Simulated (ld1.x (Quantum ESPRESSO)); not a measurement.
**Plane-wave convergence, TM potential for Ce**

Ce (Z = 58), norm-conserving Troullier–Martins (Kleinman–Bylander form), made with ld1.x (Quantum ESPRESSO) 7.5 (LDA (PZ), scalar-relativistic). Core [Kr] 4d10 4f1, reference 5s2 5p6 5d1 6s1 6p0 (charge +1). Waves: 5s (bound): rc 2.45 bohr; 5p (bound): rc 1.65 bohr; 5d (bound): rc 3.20 bohr. Local part: all-electron potential smoothed inside 2.75 bohr (lloc = -2). Core correction: Bessel-smoothed model core, default radius (core density twice the valence density).

Occupied shells without a wave of their own: 6s. They enter only through the test configuration that unscreens the potential, and ld1.x also counts them in the model core charge.

The pseudo-atom Hamiltonian at the reference potential is diagonalised in spherical Bessel functions j_l(qr) that vanish at 20 bohr, with q² up to the cutoff. All-electron valence levels (Ry): 5s -3.4325, 6s -0.6433, 5p -2.1500, 6p -0.4127, 5d -0.6434.

Question: How do the lowest levels (Ry) of each channel move with the cutoff, and are there ghosts?

Answer:

```
cutoff (Ry)     s #1     s #2     s #3     p #1     p #2     d #1     f #1    f #2  Σ f·Δε (mRy)
          8  -3.3897  -0.6704  -0.2089  -2.0764  -0.4026  -0.6206  -0.0882  0.0038         551.3
         12  -3.4226  -0.6710  -0.2089  -2.0822  -0.4039  -0.6417  -0.0882  0.0038         429.0
         21  -3.4303  -0.6714  -0.2090  -2.1312  -0.4076  -0.6433  -0.0882  0.0038         117.7
         30  -3.4321  -0.6715  -0.2090  -2.1475  -0.4088  -0.6434  -0.0882  0.0038          16.3
         40  -3.4325  -0.6715  -0.2090  -2.1479  -0.4088  -0.6434  -0.0882  0.0038          13.2
         50  -3.4325  -0.6715  -0.2090  -2.1491  -0.4089  -0.6434  -0.0882  0.0038           5.5
         70  -3.4325  -0.6715  -0.2090  -2.1500  -0.4090  -0.6434  -0.0882  0.0038           0.4
         90  -3.4325  -0.6715  -0.2090  -2.1500  -0.4090  -0.6434  -0.0882  0.0038           0.2
        400  -3.4325  -0.6715  -0.2090  -2.1500  -0.4090  -0.6434  -0.0882  0.0038           0.0
```

Result: no extra level below or beside the all-electron valence levels (s, p, d, f tested); 10 mRy is reached at 45 Ry and 1 mRy at 70 Ry.

The potential misses its own reference levels by up to 0.4 eV. ld1.x takes every shell without a wave as core, so the model core holds the 6s electrons as well and exchange and correlation see them twice. This cancels in the reference configuration, but the file is broken for other ones, and its errors say nothing about a proper core correction. Its largest configuration-test error is -1176 meV.

Timing: the calculation behind this took 2.1 s of wall time on one thread (processor not recorded).
